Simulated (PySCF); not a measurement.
## From a computed spectrum to the compound

A species of 5 atoms with charge 1 has these harmonic modes (B3LYP, small Gaussian bases with core potentials, PySCF 2.14.0):

```csv
cm⁻¹,km/mol,symmetry
134,7.3,b1
355,0.4,b2
396,27.1,a1
607,10.2,b2
779,30.6,b1
805,95.4,a1
905,122.7,a1
968,220.3,b2
1980,536.9,a1
```

(1) Which species is it, and in which structure?

Answers

(1) [Dy(CO3)]+ (singlet in the valence; each metal's 4f electrons, 9 of them, lie in its core potential, out of spins and levels):
```xyz
5

Dy    0.0000    0.0000   -0.6415
O     1.1063    0.0000    1.0456
O    -1.1063    0.0000    1.0456
C     0.0000    0.0000    1.8901
O     0.0000    0.0000    3.0654
```
Ideal gas at 298.15 K and 1 bar: S = 322.7 J/(mol K), Cp = 67.7 J/(mol K), H − H(0 K) = 14.5 kJ/mol (rigid rotor, harmonic modes, spin degeneracy alone, that of the 4f electrons in the core included). An lcecp potential fixes the number of 4f electrons, so in runs with it no electron can move into or out of that shell.
 This is one of several that fit.

The PySCF run behind this (5 atoms in its input) needed 41 s of wall time on 2 threads of Arm Neoverse V1. The host was shared, so the time is rough.
